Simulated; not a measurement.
Consider the redistribution: `C[SiH2][SiH](C)F` + `BC#N` → `C[SiH](F)C#N` + `B[SiH2]C`.

Isolated molecules relaxed with PBE0-D4/def2-TZVP; ΔE leaves out vibrations. CCSD(T)/CBS adds triple-zeta CCSD(T) − MP2 to the extrapolated MP2 energy (def2 sets, frozen cores). This one scheme is used for every species. Each species was taken in one conformer, which may not be the lowest.

```json
{"species": "`C[SiH2][SiH](C)F`", "CCSD(T)/CBS(def2) energy (Eh)": "-759.55623"}
{"species": "`BC#N`", "CCSD(T)/CBS(def2) energy (Eh)": "-118.71067"}
{"species": "`C[SiH](F)C#N`", "CCSD(T)/CBS(def2) energy (Eh)": "-522.15876"}
{"species": "`B[SiH2]C`", "CCSD(T)/CBS(def2) energy (Eh)": "-356.10068"}
```

(1) Work out ΔE.

Largest T1 diagnostic among the species: 0.014.

Answers

(1) ΔE = (-522.15876) + (-356.10068) − (-759.55623) − (-118.71067) = 0.00746 Eh = +0.20 eV.

In def2-TZVPP, CCSD(T) changes the Hartree–Fock value by +0.04 eV (the triples alone add +0.02 eV) and MP2 changes it by +0.03 eV. From PBE to PBE0 (25 % exact exchange), in def2-TZVPP and without D4, ΔE moves by −0.04 eV. Leaving LDA and LC-ωPBE aside and taking each functional with its dispersion term where it has one, the values, not all of them listed here, spread over 0.14 eV, from ωB97M-V to PBE-D4.

Wall times of runs on species here (5 to 14 atoms): PBE-D4/def2-TZVPP single point (4 runs), 0.75 to 3.8 s each; PBE0-D4/def2-TZVP vibrational analysis (4 runs), 11 s to 3.3 min each. They ran on 2 to 4 threads of AMD EPYC 9R45 or Arm Neoverse V2 (where recorded). Some hosts were shared, and the program was a development build.
